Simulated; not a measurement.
Reactions of `C[B]([GaH2])CO`.

Program: an electronic-structure code. Geometries: PBE0-D4/def2-TZVP. ΔE: electronic, gas phase. CCSD(T)/CBS adds triple-zeta CCSD(T) − MP2 to the extrapolated MP2 energy (def2 sets, frozen cores). This one scheme is used for every species, atoms too. Double bonds are as drawn, so ΔE can hold a change between cis and trans. Functionals use def2-TZVPP. No spin–orbit coupling; open shells (•) take unrestricted orbitals. Spin–orbit coupling would lower the free atoms: a little for B, C, O; clearly for Ga. Elements past krypton have def2 core potentials. Bonds to Ga, Se, Te are less sure, by a few kJ/mol each and by 10 to 20 or more in all where they break to atoms, as the def2 sets lack core-valence functions. Scalar relativity is left out up to krypton. One conformer a species, not always the lowest. Close contacts that the SMILES don't draw, and that count in the energies: O···Ga 2.33 Å in `C[B]([GaH2])CO`; Ga···S 2.62 Å in `S[CH2][GaH2]`; Ga···O 2.10 Å in `[CH3][Al]([OH])[Se][GaH2]`; O···Ga 2.46 Å in `[CH3][GaH][BH]CO`.

```csv
reaction,ωB97M-V (kJ/mol),r2SCAN-D4 (kJ/mol),PBE-D4 (kJ/mol)
`C[B]([GaH2])CO` + `OCS` → `S[CH2][GaH2]` + `CB(O)CO`,-224,-226,-217
`C[B]([GaH2])CO` → B• + 2 C• + Ga• + 8 H• + O•,4516,4533,4575
`C[B]([GaH2])CO` + H₂Te → `C[B]([GaH2])[TeH]` + CH₃OH,-45,-55,-61
`C[B]([GaH2])CO` + `[CH3][Al]([OH])[SeH]` → `[CH3][Al]([OH])[Se][GaH2]` + `CBCO`,-149,-149,-139
`C[B]([GaH2])CO` + `[NH2][AlH][OH]` → `CB(O)CO` + `[NH2][AlH][GaH2]`,-17,-14,-27
`C[B]([GaH2])CO` + H₂ → `C[BH][GaH2]` + CH₃OH,10,13,12
`C[B]([GaH2])CO` → `[BH2][GaH][O]CC`,0,0,4
`C[B]([GaH2])CO` + `N#CO` → `N#C[O][GaH2]` + `CBCO`,-100,-101,-91
`C[B]([GaH2])CO` + `N/C(O)=N\[SiH3]` → `C[B](N)[GaH2]` + `OC/C(O)=N\[SiH3]`,-95,-87,-92
`C[B]([GaH2])CO` → `[CH3][GaH][BH]CO`,22,24,24
```

Problem. Give the CCSD(T)/CBS values in the same order. (An estimate is asked.)

Solution. The program gave: -227, 4503, -65, -148, -12, 8, -12, -97, -100, 17 kJ/mol.

Largest T1 diagnostic: 0.015, for `N#C[O][GaH2]`.

Wall-clock times of runs on species here (2 to 13 atoms): PBE-D4/def2-TZVPP single point (21 runs), 0.1 to 9 s each on 2 to 4 threads, plus one NVIDIA H100 GPU for 5 of the runs; PBE0-D4/def2-TZVP vibrational analysis (16 runs), 0.15 s to 5.3 min each on 2 to 4 threads, plus one NVIDIA H100 GPU for 2 of the runs. They ran on various AMD EPYC, Arm Neoverse and Intel Xeon processors (where recorded). Some hosts and some GPUs were shared with other jobs. The program was a development build.
